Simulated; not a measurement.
`N[SiH]([GaH2])[TeH]` + CH₄ → `C[SiH](N)[GaH2]` + H₂Te at 600 K and 1 bar (formal exchange of groups at the Si–Te bond).

Isolated molecules relaxed with PBE0-D4/def2-TZVP; ΔE leaves out vibrations. CCSD(T)/CBS adds triple-zeta CCSD(T) − MP2 to the extrapolated MP2 energy (def2 sets, frozen cores). This one scheme is used for every species. def2 core potentials past Kr. For Ga, Te outer-core shells are correlated without core-valence functions, which leaves a few kJ/mol of doubt a bond. Scalar relativity is left out up to krypton. One conformer a species, not always the lowest. Close contacts that the SMILES don't draw, and that count in the energies: Te···Ga 2.88 Å in `N[SiH]([GaH2])[TeH]`.

```tsv
species	CCSD(T)/CBS energy (Eh)	H − E (kJ/mol)	S (J/(mol·K))
`N[SiH]([GaH2])[TeH]`	-2539.09918	219.0	494.4
CH₄	-40.46206	140.4	215.7
`C[SiH](N)[GaH2]`	-2310.60928	295.4	484.2
H₂Te	-268.91024	52.9	255.0
```

H − E and S are ideal-gas, rigid-rotor, harmonic terms from PBE0-D4/def2-TZVP, for one conformer and one mirror image of each species. 1 Eh = 2625.50 kJ/mol, R = 8.31446 J/(mol·K).

Question: By hand: ΔE, ΔH, ΔS and ΔG.

Answer: ΔE = (-2310.60928) + (-268.91024) − (-2539.09918) − (-40.46206) = 0.04172 Eh = 109.5 kJ/mol. Δ(H − E) = 295.4 + 52.9 − 219.0 − 140.4 = -11.1, so ΔH = 98.4 kJ/mol. ΔS = 484.2 + 255.0 − 494.4 − 215.7 = 29.1 J/(mol·K). ΔG = 98.4 − 600 × (29.1)/1000 = 80.9 kJ/mol.

Question: By hand: the equilibrium constant, and the temperature at which ΔG would vanish if ΔH and ΔS stayed fixed.

Answer: log₁₀ K = −ΔG/(RT ln 10) = -7.0. ΔG = 0 at ΔH/ΔS = 3381 K, far beyond where these terms or the molecules hold.

ΔH outweighs TΔS. A doubt of 5 kJ/mol in ΔE shifts log₁₀ K by 0.4 here. Other conformers and mirror images would add mixing entropy, several J/(mol·K) or more a flexible species. These are equilibria of isolated gas molecules and say nothing of rates. Largest T1 diagnostic: 0.013 (customary marks: 0.02 for closed shells, 0.045 for open ones).

Wall-clock times of runs on species here (3 to 12 atoms): PBE0-D4/def2-TZVP relaxation (4 runs), 0.85 to 64 s each; PBE0-D4/def2-TZVP vibrational analysis (4 runs), 1.5 s to 2.8 min each. They ran on 2 to 4 threads of Arm Neoverse V1 or Intel Xeon 6985P-C (where recorded). Some hosts were shared, so the times are rough. The program was a development build.
